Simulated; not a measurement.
Correlation energies of C4H6OSi (`C=C1C=C([SiH3])O1`) by basis set

```xyz
12

C    -1.7500   -0.0445    2.0427
C    -0.8451    0.0121    1.0849
C     0.5059    0.4837    0.7977
C     0.3312   -0.0106   -0.4441
Si    1.2431   -0.1746   -2.0585
O    -0.9826   -0.4901   -0.2276
H    -2.7114   -0.5089    1.8664
H    -1.5352    0.3755    3.0156
H     1.2854    0.9942    1.3356
H     1.3999   -1.6088   -2.4072
H     0.4889    0.5121   -3.1368
H     2.5700    0.4601   -1.8689
```

The species carries charge 0 and has multiplicity 1. All single points use the PBE0-D4/def2-TZVP geometry. Frozen core, restricted reference. CBS rows extrapolate triple and quadruple zeta; past MP2 they add the triple-zeta difference.

| basis | HF (Eh) | MP2 corr. | CCSD corr. | (T) | CCSD(T) total |
| --- | --- | --- | --- | --- | --- |
| def2-TZVPP | -518.75850 | -0.98179 | -1.02090 | -0.04944 | -519.82884 |
| def2-QZVPP | -518.77748 | -1.04951 | – | – | – |
| CBS(def2) | -518.78009 | -1.09968 | -1.13880 | as TZ | -519.96833 |

Wall-clock times of runs on this molecule (12 atoms): PBE0-D4/def2-TZVPP single point, 3.9 s; PBE0-D4/def2-TZVP relaxation, 36 s; MP2/def2-QZVPP single point, 41 s; CCSD(T)/def2-TZVPP single point, 5.6 min. They ran on 4 threads of Arm Neoverse V1. The hosts were shared, so the times are rough. The program was a development build.
